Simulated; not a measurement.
Results of a calculation; reference values are marked as such.
All-electron atom: Fr II in [Rn] (the NIST ground configuration). Level of theory: scalar-relativistic Kohn-Sham, r2SCAN, spin-polarised, spherical densities, finite nucleus; meta-GGA in the generalised Kohn-Sham scheme; Fermi nuclear charge, rms radius 5.6951 fm (a radial shooting solver on a logarithmic mesh with Libxc functionals).

Normalised radial functions P(r) = r R(r), r in bohr:

| r | 5p | 6s | 6p |
|---|---|---|---|
| 0.001053 | 0.0043 | 0.0508 | 0.0016 |
| 0.001216 | 0.0055 | 0.0558 | 0.0020 |
| 0.001416 | 0.0070 | 0.0614 | 0.0025 |
| 0.001648 | 0.0089 | 0.0674 | 0.0032 |
| 0.001918 | 0.0114 | 0.0735 | 0.0041 |
| 0.002216 | 0.0144 | 0.0795 | 0.0051 |
| 0.002579 | 0.0183 | 0.0858 | 0.0066 |
| 0.003003 | 0.0233 | 0.0919 | 0.0084 |
| 0.003468 | 0.0292 | 0.0972 | 0.0105 |
| 0.004037 | 0.0371 | 0.1020 | 0.0133 |
| 0.0047 | 0.0469 | 0.1056 | 0.0168 |
| 0.005428 | 0.0584 | 0.1074 | 0.0209 |
| 0.006319 | 0.0732 | 0.1070 | 0.0262 |
| 0.007356 | 0.0912 | 0.1035 | 0.0327 |
| 0.008563 | 0.1130 | 0.0962 | 0.0405 |
| 0.00989 | 0.1372 | 0.0851 | 0.0492 |
| 0.01151 | 0.1668 | 0.0683 | 0.0598 |
| 0.0134 | 0.2002 | 0.0459 | 0.0717 |
| 0.01548 | 0.2346 | 0.0193 | 0.0840 |
| 0.01802 | 0.2723 | -0.0137 | 0.0975 |
| 0.02098 | 0.3087 | -0.0504 | 0.1105 |
| 0.02423 | 0.3382 | -0.0862 | 0.1211 |
| 0.0282 | 0.3589 | -0.1214 | 0.1284 |
| 0.03283 | 0.3621 | -0.1490 | 0.1295 |
| 0.03822 | 0.3400 | -0.1627 | 0.1214 |
| 0.04415 | 0.2890 | -0.1574 | 0.1030 |
| 0.05139 | 0.1986 | -0.1279 | 0.0704 |
| 0.05983 | 0.0707 | -0.0723 | 0.0244 |
| 0.0691 | -0.0780 | 0.0010 | -0.0289 |
| 0.08044 | -0.2464 | 0.0895 | -0.0892 |
| 0.09364 | -0.3971 | 0.1714 | -0.1428 |
| 0.1081 | -0.4892 | 0.2218 | -0.1749 |
| 0.1259 | -0.4957 | 0.2243 | -0.1759 |
| 0.1466 | -0.3833 | 0.1615 | -0.1337 |
| 0.1706 | -0.1523 | 0.0379 | -0.0491 |
| 0.1971 | 0.1414 | -0.1099 | 0.0571 |
| 0.2294 | 0.4573 | -0.2515 | 0.1690 |
| 0.2671 | 0.6820 | -0.3232 | 0.2442 |
| 0.3084 | 0.7277 | -0.2883 | 0.2511 |
| 0.3591 | 0.5544 | -0.1368 | 0.1752 |
| 0.418 | 0.1746 | 0.0932 | 0.0254 |
| 0.4827 | -0.2955 | 0.3135 | -0.1482 |
| 0.562 | -0.7863 | 0.4636 | -0.3098 |
| 0.6542 | -1.1476 | 0.4620 | -0.3917 |
| 0.7616 | -1.3000 | 0.2906 | -0.3565 |
| 0.8796 | -1.2438 | 0.0072 | -0.2121 |
| 1.024 | -1.0277 | -0.3407 | 0.0260 |
| 1.192 | -0.7395 | -0.6466 | 0.2969 |
| 1.377 | -0.4774 | -0.8343 | 0.5295 |
| 1.603 | -0.2630 | -0.8954 | 0.7030 |
| 1.866 | -0.1258 | -0.8278 | 0.7774 |
| 2.155 | -0.0542 | -0.6829 | 0.7572 |
| 2.509 | -0.0188 | -0.4954 | 0.6604 |
| 2.92 | -0.0054 | -0.3186 | 0.5183 |
| 3.4 | -0.0013 | -0.1805 | 0.3655 |
| 3.926 | -0.0003 | -0.0925 | 0.2361 |
| 4.571 | 0.0000 | -0.0387 | 0.1319 |
| 5.321 | 0.0000 | -0.0133 | 0.0642 |
| 6.146 | 0.0000 | -0.0040 | 0.0283 |
| 7.154 | 0.0000 | -0.0009 | 0.0101 |

5p: eigenvalue -151.95 eV, 3 radial nodes at r = 0.0642, 0.184, 0.442 bohr, <r> = 0.848 bohr, 90 % of the charge inside 1.21 bohr. 6s: eigenvalue -34.470 eV, 5 radial nodes at r = 0.0170, 0.0690, 0.177, 0.394, 0.882 bohr, <r> = 1.77 bohr, 90 % of the charge inside 2.55 bohr. 6p: eigenvalue -17.816 eV, 4 radial nodes at r = 0.0641, 0.183, 0.427, 1.01 bohr, <r> = 2.23 bohr, 90 % of the charge inside 3.25 bohr.

The calculation behind this needed 0.21 s (wall time) on one thread (processor not recorded).
